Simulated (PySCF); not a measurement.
Geometry:
```csv
atom,x (Å),y (Å),z (Å)
N1,-1.055,2.205,0.208
C2,-1.160,0.853,0.004
C3,-2.401,0.268,-0.264
C4,-2.468,-1.084,-0.530
C5,-1.289,-1.818,-0.516
N6,-0.114,-1.276,-0.266
C7,-0.024,0.025,-0.011
Si8,1.733,0.630,0.310
C9,2.861,-0.895,0.162
Cl10,4.555,-0.406,0.420
H11,-1.898,2.695,0.459
H12,-0.212,2.540,0.642
H13,-3.294,0.879,-0.261
H14,-3.414,-1.561,-0.739
H15,-1.285,-2.883,-0.710
H16,2.146,1.648,-0.664
H17,1.864,1.198,1.662
H18,2.636,-1.655,0.906
H19,2.810,-1.355,-0.820
```

Level of theory: geometry from GFN2-xTB, σ from GIAO-PBE0/pcSseg-1, in PySCF 2.14 (single conformer, gas phase, relativity neglected, fast rotation and ring inversion assumed for equivalent nuclei).

Scale: 13C (σ = 186.93 ppm), 1H (σ = 31.72 ppm), 29Si (σ = 349.16 ppm) against TMS; NH3 for 15N (σ = 267.73 ppm); 35Cl (σ = 949.78 ppm) against HCl (reference shieldings calculated alike).

```json
{"atoms": "C9", "nucleus": "13C", "count": "1", "Hirshfeld charge": "-0.13", "δ (ppm)": "29.3"}
{"atoms": "C4", "nucleus": "13C", "count": "1", "Hirshfeld charge": "-0.05", "δ (ppm)": "130.3"}
{"atoms": "N6", "nucleus": "15N", "count": "1", "Hirshfeld charge": "-0.14", "δ (ppm)": "377.6"}
{"atoms": "Cl10", "nucleus": "35Cl", "count": "1", "Hirshfeld charge": "-0.08", "δ (ppm)": "-9"}
{"atoms": "C3", "nucleus": "13C", "count": "1", "Hirshfeld charge": "-0.06", "δ (ppm)": "122.3"}
{"atoms": "H13", "nucleus": "1H", "count": "1", "Hirshfeld charge": "0.05", "δ (ppm)": "6.89"}
{"atoms": "C5", "nucleus": "13C", "count": "1", "Hirshfeld charge": "-0.01", "δ (ppm)": "?"}
{"atoms": "N1", "nucleus": "15N", "count": "1", "Hirshfeld charge": "-0.18", "δ (ppm)": "?"}
{"atoms": "Si8", "nucleus": "29Si", "count": "1", "Hirshfeld charge": "0.31", "δ (ppm)": "?"}
{"atoms": "C7", "nucleus": "13C", "count": "1", "Hirshfeld charge": "-0.06", "δ (ppm)": "?"}
{"atoms": "H14", "nucleus": "1H", "count": "1", "Hirshfeld charge": "0.06", "δ (ppm)": "?"}
{"atoms": "C2", "nucleus": "13C", "count": "1", "Hirshfeld charge": "0.05", "δ (ppm)": "153.7"}
{"atoms": "H16/H17", "nucleus": "1H", "count": "2", "Hirshfeld charge": "-0.08", "δ (ppm)": "4.80"}
{"atoms": "H15", "nucleus": "1H", "count": "1", "Hirshfeld charge": "0.05", "δ (ppm)": "8.27"}
{"atoms": "H18/H19", "nucleus": "1H", "count": "2", "Hirshfeld charge": "0.05", "δ (ppm)": "3.66"}
{"atoms": "H11/H12", "nucleus": "1H", "count": "2", "Hirshfeld charge": "0.13", "δ (ppm)": "3.59"}
```

Fill in the missing shifts.

## Answers


- C7: 145.5 ppm, substituted aromatic carbon next to a ring nitrogen
- C5: 144.3 ppm, aromatic CH next to a ring nitrogen; the adjacent pyridine-type nitrogen withdraws density from it
- H14: 7.22 ppm, hydrogen on an aromatic CH; the ring current deshields protons in the ring plane
- N1: 75.3 ppm, aniline-type nitrogen
- Si8: -51.4 ppm, silicon bonded to 2 C, 2 H

OH/NH shifts are gas-phase values; hydrogen bonding in solution moves them, usually downfield. Carbons that carry Cl, above all several Cl atoms, come out too deshielded, partly because spin–orbit coupling is missing. Shifts are as computed. Against solution values, carbons near 30 ppm lie about +3 ppm off and those near 130 ppm about +5 ppm; carbons on Cl a further +6 ppm. Of 1309 compounds with measured shifts, 239 miss one by over three times the rms of a fit or turn the order of signals round; such compounds aren't used in these exercises. Experimental scales use liquid or dissolved standards, which lie at an offset from isolated NH3 (liquid NH3: subtract about 20 ppm). Unscaled 15N shifts of sp2 nitrogen come out 20 to 40 ppm too high even then.

Run time: the PBE0/pcSseg-1 NMR shielding run behind this (19 atoms in its input) took 94 s of wall time on one thread of Arm Neoverse N1, with a peak memory of 0.96 GiB. The host was shared with other jobs.
